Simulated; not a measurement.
Consider the ligand exchange at the Si–Cl bond: `[AlH2][SiH2]Cl` + CH₃OH → `CO[SiH2][AlH2]` + HCl.

Isolated molecules relaxed with PBE0-D4/def2-TZVP; ΔE leaves out vibrations. CCSD(T)/CBS adds triple-zeta CCSD(T) − MP2 to the extrapolated MP2 energy (def2 sets, frozen cores). This one scheme is used for every species. DFT in def2-TZVPP. One conformer a species, not always the lowest.

```
             level  ΔE (kJ/mol)
             BHLYP         10.3
         CAM-B3LYP          7.0
SCS-MP2/def2-TZVPP          7.5
    MP2/def2-QZVPP         12.0
```

What does CCSD(T)/CBS give? (Best estimate.)

The calculation gave: +11.7 kJ/mol. The listed levels differ from it by -1.4, -4.7, -4.2, 0.3 kJ/mol.

Largest T1 diagnostic among the species: 0.012.

Leaving LDA and LC-ωPBE aside and taking each functional with its dispersion term where it has one, the values, not all of them listed here, spread over 12.6 kJ/mol, from CAM-B3LYP-D4 to HSE06-D4. LDA lies −9.2 kJ/mol from PBE without D4.

CCSD(T)/CBS has its own doubt, a few kJ/mol and more with outer-core shells, so smaller differences from it don't rank the levels.

Wall-clock times of runs on species here (2 to 11 atoms): PBE0-D4/def2-TZVPP single point (4 runs), 0.2 to 4.8 s each; PBE0-D4/def2-TZVP vibrational analysis (4 runs), 1.5 s to 3.5 min each. They ran on 2 threads of Arm Neoverse V1 (where recorded). Some hosts were shared, so the times are rough. The program was a development build.
